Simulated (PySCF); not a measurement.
From one molecule to another.

First species: C₄H₅NOS.
Bonds: C1–O2, O2–C3, C3–C4 (aromatic), C4–C5 (aromatic), C5–S6 (aromatic), S6–N7 (aromatic), C3–N7 (aromatic). Hydrogens: H8, H9, H10 on C1; H11 on C4; H12 on C5.

Second species: Isothiocyanate diacetylene, C5HNS.
SMILES: `C#CC#CN=C=S`

Levels: PBE0/pcSseg-1 for dipole moment, HOMO energy, LUMO energy and HOMO–LUMO gap; GFN2-xTB for rotational constant A and rotational constant C. Geometries: GFN2-xTB. Each species is one conformer at its optimised geometry, gas phase, non-relativistic unless stated. Electronic properties by PySCF.

Dipoles, sizes and rotational constants follow the conformer. The torsions of the flexible species, by atom-mapped SMILES:
- `[CH3:1][O:2][c:3]1[cH:4][cH:5][s:6][n:7]1`: C1–O2–C3–C4 180°

Values for the first species:

* Dipole moment: 0.94 D
* HOMO energy: -6.79 eV
* LUMO energy: -0.67 eV
* HOMO–LUMO gap: 6.12 eV
* Rotational constant A: 5.727 GHz
* Rotational constant C: 1.325 GHz

(1) Estimate the same properties for the second species, and the change in each.

Answers

(1) 
```tsv
property	first	second	second less first
dipole moment	0.94 D	0.92 D	-0.02 D
HOMO energy	-6.79 eV	-7.10 eV	-0.31 eV
LUMO energy	-0.67 eV	-2.07 eV	-1.40 eV
HOMO–LUMO gap	6.12 eV	5.03 eV	-1.09 eV
rotational constant A	5.727 GHz	341.016 GHz	+335.289 GHz
rotational constant C	1.325 GHz	0.604 GHz	-0.721 GHz
```

On the first: In atomic units the dipole is 0.37 e·bohr (1 au = 2.5417 D). A dipole of 0.94 D is allowed in Cs, and pure rotational transitions are dipole-allowed.

On the second: The dipole equals about 3.1 × 10⁻³⁰ C·m (1 D = 3.33564 × 10⁻³⁰ C·m).

Timing: of two timed runs behind this (PBE0/pcSseg-1 NMR shielding; inputs of 8 to 12 atoms), the shorter took 11 s of wall time and the longer 25 s, on one thread of Arm Neoverse N1 (where recorded). Some hosts were shared with other jobs.
